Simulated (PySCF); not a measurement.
**Electric field gradients and quadrupole coupling constants**

Species: [RuCp(CO)3]+, C₈H₅O₃Ru (charge +1 and singlet state).
Cartesian coordinates in Å at the PBE0-D3(BJ)/def2-SVP level; atoms count from 1:
```xyz
17
C8H5O3Ru angstrom
Ru    -0.0152    0.0245   -0.6285
C     -1.1842   -0.1606    1.2619
C     -0.4457    1.0625    1.3130
C      0.9409    0.7570    1.2539
C      1.0710   -0.6755    1.1985
C     -0.2332   -1.2328    1.2150
H     -2.2672   -0.2625    1.3220
H     -0.8748    2.0635    1.3756
H      1.7586    1.4764    1.2949
H      2.0061   -1.2354    1.1801
H     -0.4718   -2.2969    1.1943
C      1.5479    0.1105   -1.7317
O      2.4995    0.1659   -2.3424
C     -0.8661    1.4155   -1.6249
O     -1.3813    2.2632   -2.1704
C     -0.8129   -1.3244   -1.7254
O     -1.3001   -2.1516   -2.3257
```

Field gradients from the PBE0/pcSseg-1 (def2-TZVP on Ru) density (PySCF, non-relativistic but for the core potentials past Kr), principal values in atomic units, ordered |Vxx| ≤ |Vyy| ≤ |Vzz|:

| atom | Vxx | Vyy | Vzz |
| --- | --- | --- | --- |
| O13 | 0.0951 | 0.2533 | -0.3484 |
| O15 | 0.1021 | 0.2411 | -0.3431 |
| O17 | 0.0989 | 0.2461 | -0.3450 |

Q: Find the asymmetry η = (Vxx − Vyy)/Vzz and the couplings χ = eQV/h (234.96 MHz × Q in barn × V in au), with Q(17O) = −0.0256 b.

A: 
```
atom         environment  nucleus     η  χzz (MHz)  χxx (MHz)  χyy (MHz)
 O13  oxygen bonded to C      17O  0.45      2.096     -0.572     -1.524
 O15  oxygen bonded to C      17O  0.41      2.064     -0.614     -1.450
 O17  oxygen bonded to C      17O  0.43      2.075     -0.595     -1.481
```

Q: What is Vzz at O15 in SI units (1 au = 9.71736 × 10²¹ V/m²)?

A: -0.3431 au = -3.334 × 10²¹ V/m².

Q: And the gradient at the other heavy atoms, for which no coupling is worked out here?

A: 
| atom | environment | Vzz (au) | η |
| --- | --- | --- | --- |
| C2 | carbon bonded to 2 C, Ru and H | 0.333 | 0.35 |
| C3 | carbon bonded to 2 C, Ru and H | 0.442 | 0.22 |
| C4 | carbon bonded to 2 C, Ru and H | 0.361 | 0.31 |
| C5 | carbon bonded to 2 C, Ru and H | 0.383 | 0.29 |
| C6 | carbon bonded to 2 C, Ru and H | 0.428 | 0.23 |
| C12 | carbon bonded to O and Ru | -0.725 | 0.04 |
| C14 | carbon bonded to O and Ru | -0.722 | 0.04 |
| C16 | carbon bonded to O and Ru | -0.723 | 0.04 |

Q: What couplings would deuterons (Q(2H) = 0.00286 b) have in place of the hydrogens, at this geometry?

A: 
```tsv
atom	bonded to	bond length (Å)	Vzz (au)	η	χzz (kHz)
H7	C2	1.089	0.3016	0.05	203
H8	C3	1.091	0.2972	0.02	200
H9	C4	1.090	0.3005	0.05	202
H10	C5	1.090	0.2996	0.04	201
H11	C6	1.091	0.2977	0.03	200
```

Geometry: PBE0-D3(BJ)/def2-SVP; no solvent, vibrations or thermal averaging. Atoms past krypton carry effective core potentials; spin–orbit coupling is left out. These gradients aren't converged with respect to the basis.

These values come from a run that also computed NMR shieldings. On one thread, AMD EPYC (x86_64), shared host with 64 logical CPUs at a one-minute load of 59, this took 3.1 min of wall time (with the writing of density and orbital grids) and 1.4 GiB of memory at its peak.
